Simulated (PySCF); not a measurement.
Isomers of C5H11FN2Si2, one GFN2-xTB conformer each. Single-point energies are computed at PBE0/pcSseg-1 (PySCF, gas phase, no added dispersion term), electronic only.

Task: Rank them by PBE0/pcSseg-1 energy, lowest first (kJ/mol).
A. `[N:1]#[C:2][CH2:3][Si@@H:4]([NH:5][SiH3:6])[C:7]1([F:8])[CH2:9][CH2:10]1` with C2–C3–Si4–N5 52°, C3–Si4–N5–Si6 147°, C3–Si4–C7–F8 -52°
B. `[CH3:1][SiH:2]([CH3:3])[n:4]1[n:5][c:6]([F:7])[cH:8][c:9]1[SiH3:10]` with C1–Si2–N4–N5 81°

Result: B (0.0), A (48.1).

As drawn, the lower has an aromatic ring and an N–N linkage, which the higher lacks; the higher has a three-membered ring, a C≡N group and an N–H bond, which the lower lacks. GFN2-xTB itself gives, in the same order: 0.0, 75.2. Both levels put the same isomer lowest.

Task: Which frontier levels, dipoles and rotational constants go with these structures?

Result: 
```csv
SMILES,"HOMO (eV, PBE0/pcSseg-1)",LUMO (eV),dipole (D),"A, B, C (MHz)"
C[SiH](C)n1nc(F)cc1[SiH3],-7.31,-0.40,2.92,"1026, 827.2, 530.6"
N#CC[Si@@H](N[SiH3])C1(F)CC1,-7.67,0.13,3.75,"1130, 731.3, 510.1"
```

Timing: of two timed runs behind this (PBE0/pcSseg-1 NMR shielding; inputs of 21 atoms), the shorter took 52 s of wall time and the longer 2 min, on one thread of Arm Neoverse N1 or Arm Neoverse V1. The hosts were shared with other jobs, which can slow a run.
